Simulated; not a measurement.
Basis-set extrapolation for `C=C[Si](N)F` radical (PBE0-D4/def2-TZVP geometry, frozen core, the Gaussian-basis code of the program). Multiplicity 2, UHF reference.

```tsv
	def2-TZVPP	def2-QZVPP
HF	-521.626829	-521.647464
MP2 correlation	-0.873272	-0.942183
CCSD(T) correlation	-0.945816	not run
```

Energies in hartree. Use E(X) = E(∞) + A·exp(−7.88·√X) for Hartree–Fock and E(X) = E(∞) + B·X^(−2.97) for correlation, with X = 3 and 4, and add CCSD(T) minus MP2 of the smaller set to the MP2 limit.

Task: What is the CCSD(T) energy at the basis-set limit?

Result: HF limit: -521.647464 + (-0.020635) × 0.13774 = -521.65031. MP2 limit: -0.942183 + (-0.068911) × 0.74074 = -0.99323. Higher-order term: -0.945816 − (-0.873272) = -0.07254. Total: -522.71608 hartree, 90.0 kcal/mol below CCSD(T)/def2-TZVPP.

Wall times of runs on this molecule (10 atoms): PBE0-D4/def2-TZVPP single point, 4.3 s; CCSD(T)/def2-TZVPP single point, 20 min. They ran on 4 threads of Arm Neoverse V2. The hosts were shared, and the program was a development build.
